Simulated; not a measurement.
`[F][Zn][GaH2]` + H₂Se → `[GaH2][SeH]` + `[F][ZnH]` at 500 K and 1 bar (cleavage of the Ga–Zn bond).

Gas-phase electronic energies from the program, PBE0-D4/def2-TZVP geometries. CCSD(T)/CBS adds triple-zeta CCSD(T) − MP2 to the extrapolated MP2 energy (def2 sets, frozen cores). For Ga, Se outer-core shells are correlated without core-valence functions, which leaves a few kJ/mol of doubt a bond. Scalar relativity is left out up to krypton.

```tsv
species	CCSD(T)/CBS energy (Eh)	H − E (kJ/mol)	S (J/(mol·K))
`[F][Zn][GaH2]`	-3803.33937	73.3	357.1
H₂Se	-2401.89790	53.1	237.8
`[GaH2][SeH]`	-4326.46797	84.9	327.9
`[F][ZnH]`	-1878.79355	41.6	257.8
```

H − E and S are ideal-gas, rigid-rotor, harmonic terms from PBE0-D4/def2-TZVP. 1 Eh = 2625.50 kJ/mol, R = 8.31446 J/(mol·K).

**Question.** By hand: ΔE, ΔH, ΔS and ΔG.

**Answer.** ΔE = (-4326.46797) + (-1878.79355) − (-3803.33937) − (-2401.89790) = -0.02425 Eh = -63.7 kJ/mol. Δ(H − E) = 84.9 + 41.6 − 73.3 − 53.1 = 0.1, so ΔH = -63.6 kJ/mol. ΔS = 327.9 + 257.8 − 357.1 − 237.8 = -9.2 J/(mol·K). ΔG = -63.6 − 500 × (-9.2)/1000 = -59.0 kJ/mol.

**Question.** By hand: the equilibrium constant, and the temperature at which ΔG would vanish if ΔH and ΔS stayed fixed.

**Answer.** log₁₀ K = −ΔG/(RT ln 10) = 6.2. ΔG = 0 at ΔH/ΔS = 6913 K, far beyond where these terms or the molecules hold.

The number of gas molecules stays the same, so ΔS is small and ΔH decides. A doubt of 5 kJ/mol in ΔE shifts log₁₀ K by 0.5 here. These are equilibria of isolated gas molecules and say nothing of rates. Largest T1 diagnostic: 0.018 (customary marks: 0.02 for closed shells, 0.045 for open ones).

Wall times of runs on species here (3 to 5 atoms): PBE0-D4/def2-TZVP relaxation (4 runs), 3.7 to 15 s each; PBE0-D4/def2-TZVP vibrational analysis (4 runs), 4.5 to 67 s each. They ran on 2 threads of AMD EPYC 7R13 or Arm Neoverse V2 (where recorded). Some hosts were shared, and the program was a development build.
